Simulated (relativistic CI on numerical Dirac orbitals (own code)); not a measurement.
# Level scheme of Fm46+

Calculated at this level of theory: Dirac-Coulomb-Breit CI, KLI orbitals optimised for each configuration, model QED (radiative potential, 1s self-energy scaled to tabulated hydrogen-like ionisation energies), unscaled Slater integrals (own radial code, finite nucleus).

Configuration list (outside the closed core [Ar] 3d10 4p6): 4s²4d¹⁰4f⁸, 4s²4d⁹4f⁹, 4s²4d⁸4f¹⁰, 4s²4d¹⁰4f⁷5s, 4s²4d¹⁰4f⁶5s², 4s4d¹⁰4f⁹, 4s²4d¹⁰4f⁷6s, 4d¹⁰4f¹⁰, 4s²4d¹⁰4f⁷7s, 4s4d¹⁰4f⁷5s². Levels of other configurations are missing.

The lowest level is 4s²4d¹⁰4f⁸ ⁵G6, with 32 % of that term; Hund's rules for 4s²4d¹⁰4f⁸ give ⁷F with J = 6, of which the calculation keeps J, while another term leads.

```tsv
No.	Configuration	Term	J	E (eV)	%	Landé g	jj configuration (%)
1	4s²4d¹⁰4f⁸	⁵G	6	0.0000	32	1.240	4f7/2^2 (88)
2	4s²4d¹⁰4f⁸	³F	4	1.7179	26	1.243	4f7/2^2 (91)
3	4s²4d¹⁰4f⁸	³P	2	7.2151	26	1.280	4f7/2^2 (84)
4	4s²4d¹⁰4f⁸	³P	0	14.1210	41		4f7/2^2 (63)
5	4s²4d¹⁰4f⁸	⁷F	5	15.9054	41	1.329	4f5/2^5 4f7/2^3 (87)
6	4s²4d¹⁰4f⁸	⁷F	6	17.1199	34	1.152	4f5/2^5 4f7/2^3 (82)
7	4s²4d¹⁰4f⁸	⁷F	3	17.7383	29	1.301	4f5/2^5 4f7/2^3 (89)
8	4s²4d¹⁰4f⁸	⁵D	1	20.9422	38	1.294	4f5/2^5 4f7/2^3 (84)
9	4s²4d¹⁰4f⁸	⁵D	4	20.9424	27	1.115	4f5/2^5 4f7/2^3 (87)
10	4s²4d¹⁰4f⁸	³M	10	22.1270	40	1.094	4f5/2^5 4f7/2^3 (96)
11	4s²4d¹⁰4f⁸	³I	7	22.5802	27	1.105	4f5/2^5 4f7/2^3 (98)
12	4s²4d¹⁰4f⁸	³K	8	24.7323	34	1.097	4f5/2^5 4f7/2^3 (95)
13	4s²4d¹⁰4f⁸	³G	5	24.8811	20	1.109	4f5/2^5 4f7/2^3 (94)
14	4s²4d¹⁰4f⁸	³L	9	25.8835	28	1.100	4f5/2^5 4f7/2^3 (94)
15	4s²4d¹⁰4f⁸	³F	3	26.3284	20	0.990	4f5/2^5 4f7/2^3 (91)
16	4s²4d¹⁰4f⁸	³H	5	26.7265	24	1.122	4f5/2^5 4f7/2^3 (97)
17	4s²4d¹⁰4f⁸	³H	6	26.7306	30	1.075	4f5/2^5 4f7/2^3 (94)
18	4s²4d¹⁰4f⁸	³F	2	27.9297	39	0.799	4f5/2^5 4f7/2^3 (85)
19	4s²4d¹⁰4f⁸	³I	7	28.5303	30	1.080	4f5/2^5 4f7/2^3 (95)
20	4s²4d¹⁰4f⁸	³P	2	30.4816	21	1.442	4f5/2^5 4f7/2^3 (74)
21	4s²4d¹⁰4f⁸	⁵G	4	30.9840	21	1.202	4f5/2^5 4f7/2^3 (73)
22	4s²4d¹⁰4f⁸	⁵D	3	31.2914	29	1.319	4f5/2^5 4f7/2^3 (89)
23	4s²4d¹⁰4f⁸	³H	6	32.0132	23	1.120	4f5/2^5 4f7/2^3 (85)
24	4s²4d¹⁰4f⁸	³H	4	32.3410	34	0.936	4f5/2^5 4f7/2^3 (91)
25	4s²4d¹⁰4f⁸	³F	2	32.6565	24	1.136	4f5/2^5 4f7/2^3 (76)
26	4s²4d¹⁰4f⁸	³K	8	32.9585	35	1.090	4f5/2^5 4f7/2^3 (89)
27	4s²4d¹⁰4f⁸	³H	5	34.3709	24	1.051	4f5/2^5 4f7/2^3 (77)
28	4s²4d¹⁰4f⁸	⁷F	4	34.8069	41	1.382	4f5/2^4 4f7/2^4 (82)
29	4s²4d¹⁰4f⁸	³P	0	35.4664	44		4f5/2^5 4f7/2^3 (35)
30	4s²4d¹⁰4f⁸	³D	1	35.7174	27	0.839	4f5/2^5 4f7/2^3 (82)
31	4s²4d¹⁰4f⁸	³I	7	37.0203	32	1.104	4f5/2^5 4f7/2^3 (91)
32	4s²4d¹⁰4f⁸	³P	2	37.1985	36	1.339	4f5/2^4 4f7/2^4 (77)
33	4s²4d¹⁰4f⁸	⁷F	6	37.3878	23	1.114	4f5/2^4 4f7/2^4 (83)
34	4s²4d¹⁰4f⁸	⁷F	5	38.5296	31	1.207	4f5/2^4 4f7/2^4 (68)
35	4s²4d¹⁰4f⁸	³F	3	38.5598	35	1.044	4f5/2^5 4f7/2^3 (87)
36	4s²4d¹⁰4f⁸	⁷F	0	38.7378	35		4f5/2^4 4f7/2^4 (72)
37	4s²4d¹⁰4f⁸	³I	6	39.8789	24	1.050	4f5/2^5 4f7/2^3 (62)
38	4s²4d¹⁰4f⁸	⁵H	7	40.5419	42	1.103	4f5/2^4 4f7/2^4 (96)
39	4s²4d¹⁰4f⁸	³D	1	40.5814	67	0.703	4f5/2^5 4f7/2^3 (86)
40	4s²4d¹⁰4f⁸	⁵L	10	41.5303	42	1.051	4f5/2^4 4f7/2^4 (95)
41	4s²4d¹⁰4f⁸	⁵L	9	41.7886	52	1.088	4f5/2^4 4f7/2^4 (92)
42	4s²4d¹⁰4f⁸	³G	4	41.8738	27	1.030	4f5/2^5 4f7/2^3 (65)
43	4s²4d¹⁰4f⁸	⁵L	8	42.0499	44	1.100	4f5/2^4 4f7/2^4 (94)
44	4s²4d¹⁰4f⁸	⁵D	3	42.2144	18	1.140	4f5/2^4 4f7/2^4 (80)
45	4s²4d¹⁰4f⁸	⁵I	4	42.6372	24	0.999	4f5/2^4 4f7/2^4 (85)
```

Energies count from the lowest computed level. Filled j subshells are mostly left out of the jj labels.

The mean weight of the leading LS term, summed over parents, in these 45 levels is 32 %, and that of the leading jj configuration (from the same eigenvectors) 84 %, so jj coupling describes them better and the LS labels are nominal.

At this charge energies of transitions that change n are usually good to better than 1 %, and those within a shell (Δn = 0) to a few per cent.

LS names give the leading component of a level, which can be under half, so a name can repeat, a term be missing and a line seem to break the LS rules.

Time and hardware: the run behind this took 25 s (wall time) on one thread (processor not recorded).
